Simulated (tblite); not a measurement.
Compound: C9H8 (charge +1 and doublet state).
Numbering: `[CH:1]#[C:2]/[C:3](=[CH:4]\[C:5]=[CH+:6])[C:7](=[CH2:8])[CH3:9]` (hydrogens: H10 on C1; H11 on C4; H12 on C6; H13, H14 on C8; H15, H16, H17 on C9)

Structure optimised with GFN2-xTB, isolated species. This method treats the open shell by occupation alone, without spin polarisation.

Question: List the bond lengths, angles and torsions at this level.

Answer: 
```json
{"bond": "C1≡C2", "length (Å)": "1.208"}
{"bond": "C2–C3", "length (Å)": "1.405"}
{"bond": "C3=C4", "length (Å)": "1.395"}
{"bond": "C4–C5", "length (Å)": "1.377"}
{"bond": "C5=C6", "length (Å)": "1.215"}
{"bond": "C3–C7", "length (Å)": "1.446"}
{"bond": "C7=C8", "length (Å)": "1.360"}
{"bond": "C7–C9", "length (Å)": "1.490"}
{"bond": "C1–H10", "length (Å)": "1.053"}
{"bond": "C4–H11", "length (Å)": "1.083"}
{"bond": "C6–H12", "length (Å)": "1.054"}
{"bond": "C8–H13", "length (Å)": "1.078"}
{"bond": "C8–H14", "length (Å)": "1.078"}
{"bond": "C9–H15, C9–H16, C9–H17", "length (Å)": "1.089"}
```

Bonds in one row agree within 0.01 Å and their mean is given. A selection of angles:
```json
{"angle": "C1–C2–C3", "degrees": "178.8"}
{"angle": "C2–C3–C4", "degrees": "117.9"}
{"angle": "C2–C3–C7", "degrees": "120.1"}
{"angle": "C4–C3–C7", "degrees": "122.0"}
{"angle": "C3–C4–C5", "degrees": "123.4"}
{"angle": "C4–C5–C6", "degrees": "178.3"}
{"angle": "C3–C7–C8", "degrees": "119.4"}
{"angle": "C3–C7–C9", "degrees": "119.8"}
{"angle": "C8–C7–C9", "degrees": "120.8"}
```

Dihedral angles: C2–C3–C4–C5 0° (synperiplanar); C2–C3–C7–C8 0° (synperiplanar).

The 9 heavy atoms lie in one plane (0.001 Å rms). C8 (carbon bonded to C and 2 H) is planar (angles 122.0°, 121.0° and 117.0°, sum 360.0°, 0.00 Å off the plane of its three neighbours). The 8 C–C bonds span 1.208 Å (C1≡C2, drawn triple in a drawing that doesn't fit all lengths) to 1.490 Å (C7–C9, drawn single in a drawing that doesn't fit all lengths), a spread of 0.282 Å. Of the pairs four or more bonds apart, C2···H14 is among the closest relative to their van der Waals radii: 2.48 Å, 85 % of the sum of Bondi's values. C4 (carbon bonded to 2 C and H) is planar (angles 123.4°, 120.3° and 116.3°, sum 360.0°, 0.00 Å off the plane of its three neighbours). C3 (carbon bonded to 3 C) is planar (angles 122.0°, 120.1° and 117.9°, sum 360.0°, 0.00 Å off the plane of its three neighbours). C7 (carbon bonded to 3 C) is planar (angles 120.8°, 119.8° and 119.4°, sum 360.0°, 0.00 Å off the plane of its three neighbours).

Point group: Cs (tolerance 0.08 Å). Its GFN2-xTB frequencies are all real (lowest 36 cm⁻¹).

One conformer stands for the species.

The numbers are calculated, not measured.

Wall times with 17 atoms in the input: GFN2-xTB geometry optimisation, 0.68 s; GFN2-xTB harmonic vibrations run, 1.8 s. They ran on one thread of Intel Xeon at 2.5 GHz. This isn't a like-for-like benchmark. The hosts were shared with other jobs.
